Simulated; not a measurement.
C3H9NSi can be A, `CC(=N)C[SiH3]`, or B, `CC([SiH3])C=N`.

Computed with an electronic-structure code on PBE0-D4/def2-TZVP structures; ΔE is electronic, products minus reactants. CCSD(T)/CBS is the MP2 limit (def2-TZVPP, def2-QZVPP) plus CCSD(T) − MP2 in def2-TZVPP, frozen cores. Functionals use def2-TZVPP. B3LYP here is the variant with VWN-RPA as its local correlation; programs differ in this. Each species was taken in one conformer, which may not be the lowest.

(1) Which is lower in electronic energy at CCSD(T)/CBS, and by how much? (An estimate is asked.)

(2) Give E(B) − E(A) in kJ/mol with ωB97M-V, B2PLYP, CCSD(T)/def2-TZVPP, r2SCAN-D4, HF/def2-TZVPP, MP2/def2-TZVPP, B3LYP. (An estimate is asked.)

Largest T1 diagnostic: 0.012.

Answers

(1) The program gave: A, by 28.9 kJ/mol.

(2) The program gave: ωB97M-V 30.6, B2PLYP 30.0, CCSD(T)/def2-TZVPP 28.0, r2SCAN-D4 32.1, HF/def2-TZVPP 31.8, MP2/def2-TZVPP 28.8, B3LYP 30.8. None reverses the order clearly.

Wall times of runs on species here (14 atoms): PBE0-D4/def2-TZVPP single point (2 runs), 3.6 to 5.5 s each; CCSD(T)/def2-TZVPP single point (2 runs), 4.3 to 5.3 min each. They ran on 4 threads of Arm Neoverse V1. The hosts were shared with other jobs. The program was a development build.
